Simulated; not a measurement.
Polarisability of the bohrium ion Bh+, [Rn] 5f14 6d4 7s2, at imaginary frequency. All-electron calculation, scalar-relativistic Kohn-Sham, LDA (Slater exchange, Perdew-Wang correlation), spin-unpolarised, spherical densities, finite nucleus; Fermi nuclear charge, rms radius 5.97 fm (estimated from 0.836 A^(1/3) + 0.57 fm). Program: a radial shooting solver on a logarithmic mesh with Libxc functionals. Response by self-consistent Sternheimer equations with the Hartree and adiabatic LDA kernel, the relativistic mass of each level held fixed and spin-orbit coupling left out.

w (hartree),alpha1(iw) (bohr^3)
0.00266,31.46
0.0143,31.42
0.0360,31.17
0.0697,30.40
0.118,28.66
0.186,25.55
0.280,21.17
0.413,16.21
0.605,11.55
0.892,7.722
1.35,4.839
2.12,2.792
3.59,1.417
6.94,0.5622
17.5,0.1287

Static values: alpha1 = 31.46 bohr^3 (4.662 angstrom^3; uncoupled 61.80). C6 = 340.8, triple-dipole C9 = 7357 atomic units. One-pole (London) frequency 4 C6 / (3 alpha1^2) = 0.459 hartree, against 0.488 for minus the highest occupied eigenvalue.

Time and hardware: the run behind this needed 1.4 s on one thread (processor not recorded).
